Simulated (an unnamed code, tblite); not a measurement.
Removing and adding an electron: cis-PdMe2(SMe2)2 (C₆H₁₈PdS₂). Total charge 0; singlet. Geometry: PBE-D4/def2-SVP. The unnamed code, gas phase; energy differences of separate SCF runs; the oxidised species was run as a doublet alone; the reduced species was run as a doublet alone.

```xyz
27

Pd   -0.613   -0.194   -0.256
C    -1.290   -1.796   -1.325
H    -0.825   -1.769   -2.336
H    -2.389   -1.836   -1.449
H    -0.964   -2.722   -0.800
C    -2.504    0.573   -0.305
H    -2.911    0.579    0.731
H    -3.210    0.019   -0.954
H    -2.437    1.621   -0.675
S     0.273    1.618    1.126
C    -1.048    2.668    1.804
C     1.019    2.784   -0.061
H    -1.752    2.981    1.007
H    -0.607    3.549    2.309
H    -1.596    2.053    2.543
H     0.270    3.103   -0.811
H     1.439    3.662    0.471
H     1.833    2.232   -0.567
S     1.706   -0.974   -0.235
C     1.979   -2.319   -1.428
C     1.865   -1.904    1.325
H     1.210   -3.107   -1.316
H     2.996   -2.738   -1.297
H     1.889   -1.873   -2.436
H     1.104   -2.708    1.373
H     2.886   -2.324    1.423
H     1.681   -1.178    2.139
```

In the def2 sets Pd takes a core potential; there is no spin–orbit coupling. The xTB rows come from tblite. HOMO above LUMO, or a gap near zero within one spin, warns that the state may not be the lowest or that an electron is smeared out.

```tsv
level	−HOMO (eV)	vertical IE (eV)	−LUMO (eV)	vertical EA (eV)	HOMO–LUMO gap (eV)	IE − EA (eV)	remarks
GFN1-xTB	9.37	12.24	6.09	3.80	3.27	8.44	–
GFN2-xTB	8.74	11.23	5.61	3.45	3.13	7.77	–
r2SCAN-D4/def2-TZVP	4.45	7.00	0.52	-1.19	3.93	8.19	HOMO above zero (-1 doublet)
```

Question: Estimate the rows for PBE-D4/def2-TZVP, PBE0-D4/def2-TZVP.

Answer: 
```csv
level,−HOMO (eV),vertical IE (eV),−LUMO (eV),vertical EA (eV),HOMO–LUMO gap (eV),IE − EA (eV),remarks
PBE-D4/def2-TZVP,4.31,7.03,0.73,-1.02,3.58,8.05,"HOMO above zero (-1 doublet), gap within one spin near zero (-1 doublet)"
PBE0-D4/def2-TZVP,5.45,7.08,-0.11,-1.25,5.56,8.32,HOMO above zero (-1 doublet)
```

   A HOMO above zero means that the electron is unbound at that level or that self-interaction error raises the level; the energy of removing that electron tells which. Raw xTB energy differences between charge states are shifted by several eV; the methods need an empirical correction for them. Sets without diffuse functions give affinities that are too small. A negative affinity means that the extra electron isn't bound; its size then hangs on the basis.

Wall times with 27 atoms in the input: PBE-D4/def2-TZVP single point in the unnamed code (3 runs), 13 to 26 s each on 4 threads; r2SCAN-D4/def2-TZVP single point in the unnamed code (3 runs), 20 to 50 s each on 4 threads; PBE0-D4/def2-TZVP single point in the unnamed code (3 runs), 21 s to 1.7 min each on 4 threads. They ran on Arm Neoverse V1. Each time covers all that its run computed. The hosts were shared with other jobs. The unnamed code was a development build.
